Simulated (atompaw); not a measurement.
Building the PAW (atompaw) potential for Hf (Z = 72) (LDA (PW92), scalar-relativistic).

The input file (atompaw 4.2.0.5):

```
Hf 72
LDA-PW scalarrelativistic loggrid 2001 logderivrange -3 5 201
6 6 5 4 0 0
6 0 0
6 1 0
5 2 2
0 0 0
c
c
c
c
c
v
c
c
c
c
v
c
c
v
c
2
3.00 2.35 2.95 2.40
y
1.3
n
y
1
n
y
1.2
n
bloechl sinc
3 0 troulliermartins
PWSCFOUT
UPFDX 0.0125d0 UPFXMIN -7.d0 UPFZMESH 72.d0
END
```

Command:

```bash
atompaw < Hf.input > Hf.log
```

The program printed (summary file):

```
Completed calculations for Hf (AE)

 Exchange-correlation type: LDA, Perdew-Wang correlation

 Radial integration grid is logarithmic
 r0 =   9.4764859E-05 h =   6.8230699E-03   n =      2001 rmax =   8.0000000E+01

 Scalar relativistic calculation

 AEatom converged in  37 iterations
   nz     =  72.00
   delta  =       2.732753172610E-17

 All Electron Orbital energies:
  n  l      occupancy      energy
  1  0      2.0000000E+00 -4.7956064E+03
  2  0      2.0000000E+00 -8.2115127E+02
  3  0      2.0000000E+00 -1.8792493E+02
  4  0      2.0000000E+00 -3.8705517E+01
  5  0      2.0000000E+00 -6.0555839E+00
  6  0      0.0000000E+00 -1.3077565E+00
  2  1      6.0000000E+00 -7.2142891E+02
  3  1      6.0000000E+00 -1.5813839E+02
  4  1      6.0000000E+00 -2.8928975E+01
  5  1      6.0000000E+00 -3.7407339E+00
  6  1      0.0000000E+00 -8.9097127E-01
  3  2      1.0000000E+01 -1.2282366E+02
  4  2      1.0000000E+01 -1.6295154E+01
  5  2      2.0000000E+00 -1.2505856E+00
  4  3      1.4000000E+01 -2.3713515E+00

 Total energy
   Total                    :   -30136.73362881900539

 ---
 Completed calculations for Hf (SC)

 Exchange-correlation type: LDA, Perdew-Wang correlation

 Radial integration grid is logarithmic
 r0 =   9.4764859E-05 h =   6.8230699E-03   n =      2001 rmax =   8.0000000E+01

 Scalar relativistic calculation

 SCatom converged in   1 iterations
   nz     =  72.00
   delta  =       5.120292608259E-18

 Valence Electron Orbital energies:
  n  l      occupancy      energy
   6  0      0.0000000E+00 -1.3077565E+00
   6  1      0.0000000E+00 -8.9097127E-01
   5  2      2.0000000E+00 -1.2505856E+00

 Total energy
   Total                    :   -30136.73362881944922
   Valence                  :     -598.23985403188658

 PAW parameters:
       lmax =            2
         rc =    3.0044654809515108
        irc =         1520
   rc_shape =    2.3501058710179126
    rc_vloc =    2.9637433141558343
    rc_core =    2.4151315163096023
   Vloc: Norm-conserving Troullier-Martins with l= 3;e=   0.0000E+00
   Projector type: Bloechl + Gram-Schmidt ortho.
   Sinc^2 compensation charge shape zeroed at   2.3501E+00

 Number of basis functions     6
 No.   n  nodes  l      Energy         Cp coeff         Occ
  1    6    5    0   -0.1307757E+01 -0.8204020E+01  0.0000000E+00
  2  999    6    0    0.1300000E+01 -0.1136124E+02  0.0000000E+00
  3    6    4    1   -0.8909713E+00 -0.1117129E+02  0.0000000E+00
  4  999    5    1    0.1000000E+01  0.1702618E+01  0.0000000E+00
  5    5    2    2   -0.1250586E+01  0.1663170E+01  0.2000000E+01
  6  999    3    2    0.1200000E+01  0.2514732E+01  0.0000000E+00

 Eigenvalues of overlap operator (in the basis of projectors):
    1        2.28183897E-02
    2        7.48259536E-02
    3        7.24682718E-01
    4        1.47811362E+00
    5        2.95541180E+00
    6        9.66442459E+00

 Orbital leakage outside PAW augmentation regions
   orb  is_core?  %out_of_sphere
   1 0    T           0.00
   2 0    T           0.00
   3 0    T           0.00
   4 0    T           0.00
   5 0    T           0.04
   6 0    F          44.91
   2 1    T           0.00
   3 1    T           0.00
   4 1    T           0.00
   5 1    T           0.46
   6 1    F          71.41
   3 2    T           0.00
   4 2    T           0.00
   5 2    F          14.64
   4 3    T           0.05

 Summary of PAW energies
   Total valence energy     :   -598.23985558170375
   Smooth energy            :      9.46009519805537
   One center               :   -607.69995077975909
   Smooth kinetic           :      4.78817103990790
   Vloc energy              :     -0.24812367794873
   Smooth exch-corr         :     -3.26977468396289
   One-center xc            :   -593.13004608202743
```

Note: ghost state, extra bound levels that the all-electron valence spectrum of the same l lacks: p at -24.7 eV. A true bound ghost makes a file unfit for plane-wave use.

The run took about 16 s on one core of a shared server CPU.
